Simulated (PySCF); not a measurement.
C3H10F2GaN (SMILES CN(C)C.[F][GaH][F]), singlet, at a GFN2-xTB geometry (such geometries of metal compounds can be far from the true shape) (in this run its highest filled SCF level lies above zero, so its values depend strongly on the basis, on diffuse functions most of all), atoms displaced at random by about 0.03 Å a coordinate; R2SCAN/STO-3G, gradient by finite differences (PySCF).

The PySCF input:
```python
from pyscf import gto, scf, dft

mol = gto.M(
    atom='''
Ga   -0.60664763   -0.06123473    0.74591749
H    -1.23406357   -1.43215657    1.11886979
F     0.55879228    0.52993760    1.86176904
F    -1.68860618    1.08817463    0.08164705
C     1.69446563   -1.29287549   -0.58173965
N     0.65254199   -0.29249830   -0.92942633
C     1.22968380    1.05916633   -1.20566166
C    -0.12525670   -0.76884475   -2.10808422
H     2.47410513   -1.31258059   -1.47240169
H     1.22278872   -2.25457679   -0.38332907
H     2.28153881   -0.92652128    0.24791358
H     0.44468256    1.71308928   -1.46115372
H     1.93076760    0.97057443   -2.06651287
H     1.77358412    1.37368632   -0.34179384
H     0.51154634   -0.86119784   -2.94298687
H    -0.57584446   -1.80595009   -1.84481471
H    -0.91198737   -0.05665348   -2.28824447
''',
    basis='sto-3g',
    verbose=4,
)

mf = dft.RKS(mol)
mf.xc = 'r2scan'
mf.conv_tol = 1e-11
mf.kernel()
scan, done = mf.as_scanner(), []
scan.scf_summary = {}
def energy(d):
    c = mol.atom_coords()
    c[12, 1] += d
    e = scan(mol.set_geom_(c, unit='Bohr', inplace=False))
    done.append(scan.converged)
    return e
h = 0.05
fd = (energy(h) - energy(-h)) / (2 * h)
print('dE/dx =', fd)
```

Predict the main parts of the log of this PySCF run.


```
PySCF version 2.14.0

[INPUT] verbose = 4
[INPUT] num. atoms = 17
[INPUT] num. electrons = 84
[INPUT] charge = 0
[INPUT] spin (= nelec alpha-beta = 2S) = 0
[INPUT] symmetry False subgroup None
[INPUT] Mole.unit = angstrom
[INPUT] Symbol           X                Y                Z      unit          X                Y                Z       unit  Magmom
[...]
nuclear repulsion = 637.42713495406
number of shells = 36
number of NR pGTOs = 174
number of NR cGTOs = 58
basis = sto-3g
ecp = {}

******** <class 'pyscf.dft.rks.RKS'> ********
method = RKS
initial guess = minao
damping factor = 0
level_shift factor = 0
DIIS = <class 'pyscf.scf.diis.CDIIS'>
diis_start_cycle = 1
diis_space = 8
diis_damp = 0
SCF conv_tol = 1e-11
SCF conv_tol_grad = None
SCF max_cycles = 50
direct_scf = True
direct_scf_tol = 1e-13
XC library pyscf.dft.libxc version 7.1.2
    S. Lehtola, C. Steigemann, M. J. T. Oliveira, and M. A. L. Marques,  SoftwareX 7, 1–5 (2018)
XC functionals = r2scan
    J. W. Furness, A. D. Kaplan, J. Ning, J. P. Perdew, and J. Sun,  J. Phys. Chem. Lett. 11, 8208–8215 (2020)
    J. W. Furness, A. D. Kaplan, J. Ning, J. P. Perdew, and J. Sun,  J. Phys. Chem. Lett. 11, 9248–9248 (2020)
    J. W. Furness, A. D. Kaplan, J. Ning, J. P. Perdew, and J. Sun,  J. Phys. Chem. Lett. 11, 8208–8215 (2020)
    J. W. Furness, A. D. Kaplan, J. Ning, J. P. Perdew, and J. Sun,  J. Phys. Chem. Lett. 11, 9248–9248 (2020)
radial grids:
    Treutler-Ahlrichs [JCP 102, 346 (1995); DOI:10.1063/1.469408] (M4) radial grids

becke partition: Becke, JCP 88, 2547 (1988); DOI:10.1063/1.454033
pruning grids: <function nwchem_prune>
grids dens level: 3
symmetrized grids: False
atomic radii adjust function: <function treutler_atomic_radii_adjust>
small_rho_cutoff = 0
Set gradient conv threshold to 3.16228e-06
Initial guess from minao.
tot grids = 203768
init E= -2270.04318080106
[...]
cycle= 1 E= -2271.67697224001  delta_E= -1.63  |g|= 0.58  |ddm|= 4.75
[...]
cycle= 2 E= -2216.51558318207  delta_E= 55.2  |g|= 6.96  |ddm|= 12.1
[...]
cycle= 3 E= -2267.55921914443  delta_E=  -51  |g|=  4.2  |ddm|= 10.3
[...]
cycle= 4 E= -2266.40502701846  delta_E= 1.15  |g|= 4.97  |ddm|= 3.03
[...]
cycle= 5 E= -2266.3845662019  delta_E= 0.0205  |g|=    5  |ddm|= 0.194
[...]
cycle= 6 E= -2266.80106274248  delta_E= -0.416  |g|= 4.71  |ddm|= 1.36

WARN: HOMO 0.253681980464866 == LUMO 0.25400050454484

cycle= 7 E= -2266.89446862697  delta_E= -0.0934  |g|= 4.68  |ddm|= 2.95
[...]
[...]
converged SCF energy = -2271.90910337186
converged SCF energy = -2271.90925433962
[...]

******** <class 'pyscf.scf.hf.RKS_Scanner'> ********
method = RKS_Scanner
initial guess = minao
damping factor = 0
level_shift factor = 0
DIIS = <class 'pyscf.scf.diis.CDIIS'>
diis_start_cycle = 1
diis_space = 8
diis_damp = 0
SCF conv_tol = 1e-11
SCF conv_tol_grad = None
SCF max_cycles = 50
direct_scf = True
direct_scf_tol = 1e-13
XC library pyscf.dft.libxc version 7.1.2
    S. Lehtola, C. Steigemann, M. J. T. Oliveira, and M. A. L. Marques,  SoftwareX 7, 1–5 (2018)
XC functionals = r2scan
    J. W. Furness, A. D. Kaplan, J. Ning, J. P. Perdew, and J. Sun,  J. Phys. Chem. Lett. 11, 8208–8215 (2020)
    J. W. Furness, A. D. Kaplan, J. Ning, J. P. Perdew, and J. Sun,  J. Phys. Chem. Lett. 11, 9248–9248 (2020)
    J. W. Furness, A. D. Kaplan, J. Ning, J. P. Perdew, and J. Sun,  J. Phys. Chem. Lett. 11, 8208–8215 (2020)
    J. W. Furness, A. D. Kaplan, J. Ning, J. P. Perdew, and J. Sun,  J. Phys. Chem. Lett. 11, 9248–9248 (2020)
radial grids:
    Treutler-Ahlrichs [JCP 102, 346 (1995); DOI:10.1063/1.469408] (M4) radial grids

becke partition: Becke, JCP 88, 2547 (1988); DOI:10.1063/1.454033
pruning grids: <function nwchem_prune>
grids dens level: 3
symmetrized grids: False
atomic radii adjust function: <function treutler_atomic_radii_adjust>
small_rho_cutoff = 0
Set gradient conv threshold to 3.16228e-06
tot grids = 203768
init E= -2271.90775186405
[...]
cycle= 1 E= -2271.90877100583  delta_E= -0.00102  |g|= 0.00457  |ddm|= 0.0438
[...]
cycle= 2 E= -2271.90875130793  delta_E= 1.97e-05  |g|= 0.00897  |ddm|= 0.0196
[...]
cycle= 3 E= -2271.90876445678  delta_E= -1.31e-05  |g|= 0.00588  |ddm|= 0.0234
[...]
cycle= 4 E= -2271.90877751149  delta_E= -1.31e-05  |g|= 0.000867  |ddm|= 0.0134
[...]
cycle= 5 E= -2271.90877781733  delta_E= -3.06e-07  |g|= 0.000143  |ddm|= 0.00232
[...]
cycle= 6 E= -2271.9087778262  delta_E= -8.86e-09  |g|= 2.3e-05  |ddm|= 0.000368
[...]
cycle= 7 E= -2271.90877782639  delta_E= -1.94e-10  |g|= 1.16e-05  |ddm|= 6.48e-05
[...]
cycle= 8 E= -2271.90877782642  delta_E= -3.09e-11  |g|= 2.64e-06  |ddm|= 2.28e-05
[...]
cycle= 9 E= -2271.90877782644  delta_E= -1.73e-11  |g|= 6.69e-07  |ddm|= 5.18e-06
[...]
cycle= 10 E= -2271.90877782644  delta_E= -4.55e-12  |g|= 7.44e-08  |ddm|= 1.62e-06
[...]
Extra cycle  E= -2271.90877782644  delta_E= 3.18e-12  |g|= 2.9e-07  |ddm|= 7.61e-07
converged SCF energy = -2271.90877782644
dE/dx = -0.004765131743624806
```
